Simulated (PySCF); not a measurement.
Ranking problems on computed properties.

Species are written as SMILES; each is one conformer at its optimised geometry, gas phase, non-relativistic unless stated; the electronic structure was computed with PySCF and density fitting.

The conformers computed, where there is a choice (atom-mapped SMILES and torsion angles):
- `[CH2:1]=[CH:2][C:3](=[CH2:4])[C@H:5]([CH:6]=[O:7])[O:8][CH3:9]`: C1–C2–C3–C4 -169°, C2–C3–C5–C6 -89°, C3–C5–C6–O7 82°, C3–C5–O8–C9 -75°
- `[CH3:1][CH2:2][CH2:3][C:4](=[O:5])[O:6][CH3:7]`: C1–C2–C3–C4 -65°, C2–C3–C4–O5 -60°, C3–C4–O6–C7 -179°
- `[CH3:1][C:2]([CH3:3])([CH3:4])[C:5](=[O:6])[OH:7]`: C1–C2–C5–O6 0°, H–O7–C5–C2 180°
- `[CH3:1][c:2]1[cH:3][n:4][n:5][n:6]1[CH2:7][CH:8]([CH3:9])[CH3:10]`: N5–N6–C7–C8 91°, N6–C7–C8–C9 -67°
- `[CH2:1]=[C:2]1[CH:3]=[CH:4][C:5](=[O:6])[C:7]([O:8][CH3:9])=[C:10]1[Cl:11]`: C5–C7–O8–C9 0°
- `[CH3:1][c:2]1[cH:3][n:4][n:5]([CH2:6][CH:7]([CH3:8])[CH3:9])[n:10]1`: N4–N5–C6–C7 93°, N5–C6–C7–C8 -68°
- `[CH3:1][C:2]([CH3:3])([NH:4][SiH2:5][NH2:6])[C:7]([F:8])([F:9])[F:10]`: C1–C2–N4–Si5 151°, C2–N4–Si5–N6 -73°, C1–C2–C7–F8 62°, H–N6–Si5–N4 175°, H–N6–Si5–N4 -49°
- `[CH2:1]=[CH:2][CH2:3][O:4][C:5](=[CH2:6])[Cl:7]`: C1–C2–C3–O4 137°, C2–C3–O4–C5 179°, C3–O4–C5–C6 173°
- `[O:1]=[C:2]1[CH:3]=[CH:4][CH:5]=[C:6]([CH2:7][SiH3:8])[C:9]1=[O:10]`: C5–C6–C7–Si8 -101°
- `[O:1]=[CH:2][c:3]1[cH:4][cH:5][c:6]([CH2:7][F:8])[cH:9][cH:10]1`: O1–C2–C3–C4 180°, C5–C6–C7–F8 0°

The conformers of `CO[C@H]1CN([SiH3])N=C1C`, `CCN[SiH2]NCC(F)(F)F` and `O[C@H]1CC[C@@H](Cl)CC1` aren't listed.

Question: Rank by smallest rotational constant, highest first (GFN2-xTB).
A. `C1(=C)C=CC(=O)C(OC)=C1Cl`
B. `CC1=CN=NN1CC(C)C`
C. `CC(C)(C)C(=O)O`
D. `CCCC(=O)OC`
E. `C=CC(=C)[C@H](C=O)OC`

Answer: C (2.010 GHz), D (1.495 GHz), E (1.071 GHz), B (0.758 GHz), A (0.558 GHz).

Q: Give the two extremes of that set in cm⁻¹.

A: `C=C1C=CC(=O)C(OC)=C1Cl`: 0.0186 cm⁻¹; `CC(C)(C)C(=O)O`: 0.0670 cm⁻¹.

Question: Rank by dipole moment, highest first (PBE0/pcSseg-1 at GFN2-xTB geometries).
A. `CC(Cn1nc(cn1)C)C`
B. `CCCC(=O)OC`
C. `C1=CC(C(=C(C1=C)Cl)OC)=O`
D. `Cc1cnnn1CC(C)C`
E. `C=CCOC(=C)Cl`
F. `CC(C)(N[SiH2]N)C(F)(F)F`

Answer: D (5.06 D), F (2.88 D), C (2.26 D), B (1.74 D), E (1.38 D), A (0.47 D).

Question: Rank by HOMO energy, lowest first (PBE0/pcSseg-1 at GFN2-xTB geometries).
A. `CCN[SiH2]NCC(F)(F)F`
B. `O[C@H]1CC[C@@H](Cl)CC1`
C. `CCCC(=O)OC`
D. `CC(C)(N[SiH2]N)C(F)(F)F`
E. `Cc1cnnn1CC(C)C`
F. `CO[C@H]1CN([SiH3])N=C1C`
G. `C=C1C=CC(=O)C(OC)=C1Cl`

Answer: C (-7.90 eV), B (-7.64 eV), D (-7.29 eV), E (-7.16 eV), A (-6.91 eV), G (-6.62 eV), F (-5.91 eV).

Question: Rank by HOMO–LUMO gap, lowest first (PBE0/pcSseg-1 at GFN2-xTB geometries).
A. `CCN[SiH2]NCC(F)(F)F`
B. `CO[C@H]1CN([SiH3])N=C1C`
C. `C1(C[SiH3])C(=O)C(C=CC=1)=O`
D. `CC1=CN=NN1CC(C)C`
E. `O=Cc1ccc(CF)cc1`

Answer: C (3.47 eV), E (5.65 eV), B (6.28 eV), D (7.36 eV), A (7.49 eV).

Timing: 13 timed runs behind this (PBE0/pcSseg-1 NMR shielding; inputs of 14 to 23 atoms) took 16 s to 2.2 min of wall time each (median 49 s), on one thread of various Arm Neoverse and Intel Xeon processors (where recorded). Some hosts were shared with other jobs, which can slow a run.
